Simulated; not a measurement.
Values are calculated unless marked as measured or tabulated.
All-electron atom: Ba7+ in [Kr] 4d8 5s2 5p1 5d2 (not the ground configuration). Level of theory: scalar-relativistic Kohn-Sham, exchange-only B88, spin-polarised, spherical densities, finite nucleus; open shells are filled with parallel spins first (spin-orbit coupling, left out, can overturn this in heavy ions); Fermi nuclear charge, rms radius 4.8378 fm (a radial shooting solver on a logarithmic mesh with Libxc functionals).

Local quantities along the radius. ELF = 1/(1 + alpha^2) is the electron localisation function; alpha = (tau - tau_W)/tau_unif compares the Pauli kinetic energy density with that of the uniform gas (summed over spins). tau is taken from the large components.

r (bohr),ELF,alpha
0.002064,0.999,0.02564
0.002731,0.999,0.02801
0.003613,0.999,0.03195
0.004781,0.999,0.03846
0.006326,0.998,0.04951
0.00837,0.995,0.06933
0.01099,0.989,0.1063
0.01454,0.966,0.1865
0.01923,0.879,0.3718
0.02545,0.619,0.7850
0.03367,0.352,1.358
0.04455,0.367,1.313
0.05848,0.606,0.8066
0.07737,0.750,0.5779
0.1024,0.626,0.7736
0.1355,0.342,1.386
0.1792,0.469,1.064
0.2371,0.742,0.5898
0.3113,0.665,0.7103
0.4118,0.213,1.923
0.5449,0.522,0.9563
0.721,0.757,0.5665
0.954,0.452,1.102
1.252,0.235,1.804
1.657,0.499,1.002
2.192,0.372,1.298
2.9,0.075,3.513
3.838,0.003,18.02
5.078,0.000,224.7

On this mesh the ELF has minima near r = 0.039, 0.16, 0.41, 1.3 bohr, which separate the shells, and maxima near 0.077 (0.75), 0.27 (0.76), 0.72 (0.76), 1.7 (0.50).

The run behind this took 0.33 s on one thread of Arm Neoverse N1. The host was shared with other jobs.
